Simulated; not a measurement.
The numbers below are computed, except where a source is named.
Species: Rb+. Configuration: [Kr] (the NIST ground configuration). Code: a radial shooting solver on a logarithmic mesh with Libxc functionals. Model: non-relativistic Kohn-Sham, SCAN, spin-polarised, spherical densities, point nucleus; meta-GGA in the generalised Kohn-Sham scheme; relativity is left out, which matters for an element this heavy.

Normalised radial functions P(r) = r R(r), r in bohr:

r              4s
0.003443   0.0607
0.003913   0.0677
0.004483   0.0759
0.005136   0.0848
0.005837   0.0938
0.006688   0.1039
0.007601   0.1138
0.008708   0.1247
0.009897   0.1350
0.01134    0.1457
0.01289    0.1550
0.01476    0.1637
0.01692    0.1702
0.01923    0.1737
0.02203    0.1736
0.02503    0.1689
0.02868    0.1578
0.0326     0.1405
0.03735    0.1140
0.04245    0.0807
0.04863    0.0362
0.05572   -0.0168
0.06332   -0.0726
0.07255   -0.1350
0.08245   -0.1925
0.09447   -0.2459
0.1074    -0.2817
0.123     -0.2966
0.1398    -0.2820
0.1602    -0.2311
0.1835    -0.1426
0.2086    -0.0285
0.2389     0.1128
0.2716     0.2487
0.3111     0.3734
0.3536     0.4510
0.4051     0.4692
0.4605     0.4140
0.5276     0.2775
0.6044     0.0738
0.6869    -0.1575
0.787     -0.4171
0.8945    -0.6356
1.025     -0.8152
1.165     -0.9120
1.334     -0.9333
1.517     -0.8792
1.738     -0.7612
1.991     -0.6079
2.263     -0.4568
2.592     -0.3107
2.946     -0.1967
3.375     -0.1105
3.836     -0.0574
4.395     -0.0251
4.995     -0.0101
5.723     -0.0033

4s: eigenvalue -37.619 eV, 3 radial nodes at r = 0.0535, 0.215, 0.631 bohr, <r> = 1.49 bohr, 90 % of the charge inside 2.20 bohr.

Time and hardware: the run behind this took 0.17 s of wall time on one thread (processor not recorded).
